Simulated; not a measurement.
Results at the PBE0-D4/def2-TZVP geometry: HOMO energy (B3LYP/def2-TZVPP) -7.44 eV; LUMO energy (PBE/def2-TZVPP) -0.92 eV; HOMO energy (PBE/def2-TZVPP) -6.36 eV.

Each molecule was computed in one conformer, which needn't be the lowest.

Task: Which molecule gave them?
A. `[CH3][Al]([CH3])[O]B(O)O`
B. `C[SiH2]OB(O)O`
C. `C=CO[Si](O)(O)O`
D. `OB(O)OB(O)O`

Result: A. The others give `OB(O)OB(O)O`: -8.82, -0.60, -7.37; `C=CO[Si](O)(O)O`: -6.69, -0.42, -5.70; `C[SiH2]OB(O)O`: -8.39, -0.34, -7.18.

B3LYP here is the variant with VWN-RPA as its local correlation; programs differ in this.

Wall time of a run on species here: PBE0-D4/def2-TZVP vibrational analysis, 3.9 min. It ran on 4 threads (processor not recorded). Development build of the program.
